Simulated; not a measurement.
C2H9AlNOP (SMILES C[N](C)[Al]([OH])[PH2]), singlet, geometry from GFN2-xTB (such geometries of metal compounds can be far from the true shape); R2SCAN/def2-SVPD run with an electronic-structure code.

The input:
Input:
```yaml
crystal:
  periodic: [false, false, false]
  atoms:
    - {symbol: Al, position_ang: [-0.08123630, 0.62042257, 0.04347711]}
    - {symbol: N, position_ang: [-0.45581935, -0.89897170, -0.85981853]}
    - {symbol: C, position_ang: [-1.19202459, -0.97735288, -2.10367194]}
    - {symbol: C, position_ang: [-0.05548560, -2.20079992, -0.36970894]}
    - {symbol: H, position_ang: [-0.58546034, -1.43265013, -2.89673023]}
    - {symbol: H, position_ang: [-2.10422295, -1.57628078, -1.99001821]}
    - {symbol: H, position_ang: [-1.47091778, 0.02950578, -2.41117827]}
    - {symbol: H, position_ang: [-0.92551365, -2.84667638, -0.19909431]}
    - {symbol: H, position_ang: [0.60991325, -2.70887436, -1.07930044]}
    - {symbol: H, position_ang: [0.47286415, -2.07721469, 0.57939246]}
    - {symbol: O, position_ang: [-0.61431382, 2.08837135, -0.47198959]}
    - {symbol: H, position_ang: [-0.97572863, 2.88664473, -0.83097743]}
    - {symbol: P, position_ang: [1.17912651, 0.44729964, 1.98602445]}
    - {symbol: H, position_ang: [1.68720243, 1.73294149, 1.80324952]}
    - {symbol: H, position_ang: [2.25134517, -0.12763591, 1.30401948]}
basis:
  gaussian:
    orbitals: def2-SVPD
hamiltonian:
  xc: r2scan
```

Question: Write the output that the program gives for this input, abridged.

Answer: 
```
Functional definition: r2SCAN
1736 factors; their error is unknown
mean field evaluation 1: about -21617.3102 eV, gradient 8.5e1 eV
mean field evaluation 2: about -21565.4227 eV, gradient 1.7e2 eV
mean field evaluation 4: about -21632.2369 eV, gradient 1.3e1 eV
mean field evaluation 8: about -21632.5905 eV, gradient 3.8e-1 eV
mean field evaluation 16: about -21632.4972 eV, gradient 5.8e-4 eV
mean field -21632.49717158 eV, -794.9796080224 hartree, gradient 2.2e-5 eV, S^2 0.000000; 0 other end points of the search recorded, 0 dependent functions left out
reference -21632.49718948 eV, -794.9796086800 hartree; 32, 32 occupied and 171, 171 virtual orbitals, 1736 factors
Total energy: -21632.49718948 eV, -794.9796086800 hartree
```
